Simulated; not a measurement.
Harmonic frequencies (cm⁻¹) at PBE0-D4/def2-TZVP from the program: 22, 73, 90, 224, 250, 280, 302, 451, 620, 808, 851, 935, 962, 1113, 1179, 1230, 1317, 1392, 1416, 1480, 1490, 1520, 3028, 3044, 3065, 3123, 3126.

Each molecule was computed in one conformer, which needn't be the lowest.

Q: Which molecule is it?
A. `O[Si](O)(O)[O][AlH2]`
B. `CC[O][Al]([F])[F]`
C. `[OH][Al]([F])[CH2]CF`
D. `[CH3][AlH][CH3]`

A: B.

Wall times of runs on species here: PBE0-D4/def2-TZVP vibrational analysis (4 runs), 90 s to 6.2 min each. They ran on 2 to 4 threads of AMD EPYC or Arm Neoverse V2 (where recorded). Some shared hosts; development build.
